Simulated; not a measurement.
A CCSD(T) single point on CH5BO2S, SMILES `COB(O)S`.

```yaml
crystal:
  periodic: [false, false, false]
  atoms:
    - {symbol: C, position_ang: [-1.145704, -1.027052, -0.446584]}
    - {symbol: O, position_ang: [0.227307, -0.810094, -0.196811]}
    - {symbol: B, position_ang: [0.707163, 0.394001, 0.208010]}
    - {symbol: O, position_ang: [2.040982, 0.540110, 0.432080]}
    - {symbol: S, position_ang: [-0.406590, 1.819959, 0.456815]}
    - {symbol: H, position_ang: [-1.507015, -0.376621, -1.248362]}
    - {symbol: H, position_ang: [-1.742166, -0.847865, 0.452642]}
    - {symbol: H, position_ang: [-1.266861, -2.066112, -0.751171]}
    - {symbol: H, position_ang: [2.516019, -0.279895, 0.266321]}
    - {symbol: H, position_ang: [0.576857, 2.653560, 0.827061]}
basis:
  gaussian: {orbitals: def2-QZVPP}
correlation: {method: ccsd_t}
```

```sh
$ dft run in.yaml --threads 2 --pin off --events-out ev --progress --plain --max-ram 32768MiB --backend cuda --devices 0, --max-vram 18GiB
```

The program prints (abridged):

```
Functional definition: HF
2717 factors; integrals over basis functions are off by at most 7.9e-4 eV
mean field evaluation 1: about -16675.8283 eV, gradient 4.5e1 eV
mean field evaluation 2: about -16675.9717 eV, gradient 4.5e1 eV
mean field evaluation 4: about -16679.9519 eV, gradient 4.0e0 eV
mean field evaluation 8: about -16680.0132 eV, gradient 3.0e-1 eV
mean field -16680.01372671 eV, -612.9791983372 hartree, gradient 2.5e-6 eV, S^2 0.000000; 0 other end points of the search recorded, 0 dependent functions left out
9 core orbitals not correlated: weight in the atoms' cores, before any rotation towards them, 1.000 or more for the frozen orbitals, at most 0.000 for the correlated occupied ones
reference -16680.01372671 eV, -612.9791983372 hartree; 15, 15 occupied and 424, 424 virtual orbitals, 2717 factors
second order -27.05957951 eV of doubles, -0.00000000 eV of singles
cycle   1  -27.07264951 eV  change   -1.3e-2 eV  update   1.1e-1
cycle   2  -27.67121428 eV  change   -6.0e-1 eV  update   3.0e-2
cycle   3  -27.80149290 eV  change   -1.3e-1 eV  update   1.6e-2
cycle   4  -27.78433764 eV  change    1.7e-2 eV  update   3.6e-3
cycle   5  -27.78278974 eV  change    1.5e-3 eV  update   1.6e-3
cycle   6  -27.78342821 eV  change   -6.4e-4 eV  update   4.5e-4
cycle   7  -27.78307056 eV  change    3.6e-4 eV  update   1.6e-4
cycle   8  -27.78300012 eV  change    7.0e-5 eV  update   4.6e-5
cycle   9  -27.78302336 eV  change   -2.3e-5 eV  update   1.7e-5
perturbative correction -1.17139828 eV, -0.0430480928 hartree
Total energy: -16708.96814835 eV, -614.0432537066 hartree
```

Run time 25 s (2 threads of an AMD EPYC 7R13 on a shared host and a share of an NVIDIA H100 80 GB); peak host memory 2.3 GiB.

MP2 recovers 93.5 % of the CCSD(T) correlation energy and the triples give 4.0 %; T1 = 0.0122.
